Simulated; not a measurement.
Reactions of AlBClH₃ (`[AlH2][BH]Cl`).

Gas-phase electronic energies from the program, PBE0-D4/def2-TZVP geometries. CCSD(T)/CBS is the MP2 limit (def2-TZVPP, def2-QZVPP) plus CCSD(T) − MP2 in def2-TZVPP, frozen cores. This one scheme is used for every species, atoms too. DFT in def2-TZVPP. B3LYP here is the variant with VWN-RPA as its local correlation; programs differ in this. Open shells (•) are unrestricted, without spin–orbit coupling. Spin–orbit coupling would lower the free atoms: a little for Al, B, Cl. Each species was taken in one conformer, which may not be the lowest. Close contacts that the SMILES don't draw, and that count in the energies: Cl···Al 2.55 Å in `[CH3][Al]([CH3])[O]BCl`; O···B 1.66 Å in `BC(O)O`; O···B 1.70 Å in `BC(O)OBCl`; Cl···B 2.18 Å in `[AlH2][BH]CCl`.

```
                                                                     reaction  CCSD(T)/CBS(def2) (eV)
                        `[AlH2][BH]Cl` + `NB(O)F` → `OB(F)[NH][AlH2]` + `BCl`                       ?
`[AlH2][BH]Cl` + `[CH3][Al]([CH3])[OH]` → `[CH3][Al]([CH3])[O]BCl` + `[AlH3]`                   -1.99
                           `[AlH2][BH]Cl` + `BC(O)O` → `BC(O)OBCl` + `[AlH3]`                       ?
                                  `[AlH2][BH]Cl` + H₂O → `[OH][AlH2]` + `BCl`                   -1.75
                                `[AlH2][BH]Cl` + CH₃OH → `C[O][AlH2]` + `BCl`                   -1.74
                         `[AlH2][BH]Cl` + `C=CCC` → `[BH2][AlH2]` + `C=CCCCl`                    1.62
                               `[AlH2][BH]Cl` + CH₃NH₂ → `CN[BH][AlH2]` + HCl                       ?
                               `[AlH2][BH]Cl` + `CCl` → `[AlH2][BH]CCl` + HCl                    0.91
                                       `[AlH2][BH]Cl` → Al• + B• + Cl• + 3 H•                   17.00
                                   `[AlH2][BH]Cl` + H–F → `F[BH][AlH2]` + HCl                   -0.31
```

**Question.** Fill in the missing values. (An estimate is asked.)

**Answer.** The program gave: `[AlH2][BH]Cl` + `NB(O)F` → `OB(F)[NH][AlH2]` + `BCl`: -1.39 eV; `[AlH2][BH]Cl` + `BC(O)O` → `BC(O)OBCl` + `[AlH3]`: -1.61 eV; `[AlH2][BH]Cl` + CH₃NH₂ → `CN[BH][AlH2]` + HCl: -0.60 eV.

Largest T1 diagnostic: 0.018, for Al•.

Wall-clock times of runs on species here (2 to 13 atoms): PBE0-D4/def2-TZVPP single point (23 runs), 0.15 to 6.5 s each on 2 to 4 threads, plus one NVIDIA H100 GPU for one of the runs; PBE0-D4/def2-TZVP relaxation (23 runs), 0.65 s to 3.3 min each on 2 to 4 threads, plus one NVIDIA H100 GPU for one of the runs; CCSD(T)/def2-TZVPP single point (23 runs), 0.25 s to 8.4 min each on 2 to 4 threads, plus one NVIDIA H100 GPU for one of the runs; PBE0-D4/def2-TZVP vibrational analysis (22 runs), 0.8 s to 4.7 min each on 2 to 4 threads. They ran on various AMD EPYC, Arm Neoverse and Intel Xeon processors (where recorded). Some hosts and some GPUs were shared with other jobs. The program was a development build.
